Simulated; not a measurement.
Reaction (ligand exchange at a B–C bond): `N#CB(N)O` + `O[SiH3]` → `NB(O)O[SiH3]` + `C#N`

Gas-phase electronic energies from the program, PBE0-D4/def2-TZVP geometries. CBS: MP2 limit from def2 TZ/QZ plus the TZ coupled-cluster correction, frozen cores. This one scheme is used for every species. Each species was taken in one conformer, which may not be the lowest.

`N#CB(N)O`:

Cartesian coordinates in Å:
```
N 1.725 -1.760 -0.845
C 0.961 -0.960 -0.529
B -0.074 0.140 -0.139
N -0.531 0.202 1.173
O -0.519 1.025 -1.075
H -0.226 -0.432 1.889
H -1.197 0.892 1.473
H -0.140 0.894 -1.946
```

`O[SiH3]`:

Cartesian coordinates in Å:
```
O -0.664 0.905 -0.618
Si 0.138 -0.366 0.057
H -0.602 1.756 -0.183
H 1.605 -0.118 0.122
H -0.137 -1.530 -0.816
H -0.340 -0.646 1.439
```

`NB(O)O[SiH3]`:

```xyz
11

N    -1.018   -0.354   -1.782
B    -0.414    0.154   -0.614
O    -0.479    1.473   -0.227
O     0.284   -0.704    0.196
Si    1.085   -0.415    1.604
H    -0.940   -1.326   -2.020
H    -1.547    0.190   -2.437
H    -0.974    2.044   -0.815
H     1.657   -1.714    2.036
H     2.185    0.563    1.406
H     0.162    0.088    2.654
```

`C#N`:

```xyz
3

C     0.002    0.023    0.012
N    -0.075   -0.986   -0.525
H     0.074    0.964    0.513
```

| species | MP2/def2-TZVPP energy (Eh) |
| --- | --- |
| `N#CB(N)O` | -249.15780 |
| `O[SiH3]` | -366.58654 |
| `NB(O)O[SiH3]` | -522.51109 |
| `C#N` | -93.25505 |

(1) Work out ΔE.

Largest T1 diagnostic among the species: 0.014.

## Answers

(1) ΔE = (-522.51109) + (-93.25505) − (-249.15780) − (-366.58654) = -0.02180 Eh = -0.59 eV. CCSD(T)/CBS gives -0.62 eV.

From BLYP to BHLYP (50 % exact exchange), in def2-TZVPP and without D4, ΔE moves by −0.15 eV. In def2-TZVPP, CCSD(T) changes the Hartree–Fock value by +0.10 eV (the triples alone add +0.02 eV) and MP2 changes it by +0.13 eV. At CCSD(T), def2-SVP lies −0.10 eV from the extrapolated value and def2-TZVPP +0.00 eV.

Wall times of runs on species here (3 to 11 atoms): PBE0-D4/def2-TZVPP single point (4 runs), 0.3 to 2.7 s each; CCSD(T)/def2-SVP single point (4 runs), 0.25 to 4.7 s each; PBE0-D4/def2-TZVP relaxation (4 runs), 1.3 to 33 s each; CCSD(T)/def2-TZVPP single point (4 runs), 0.6 s to 2 min each; PBE0-D4/def2-TZVP vibrational analysis (4 runs), 3.6 s to 2.7 min each. They ran on 2 to 4 threads of Arm Neoverse V1 or Intel Xeon Platinum 8375C (where recorded). Some hosts were shared, so the times are rough. The program was a development build.
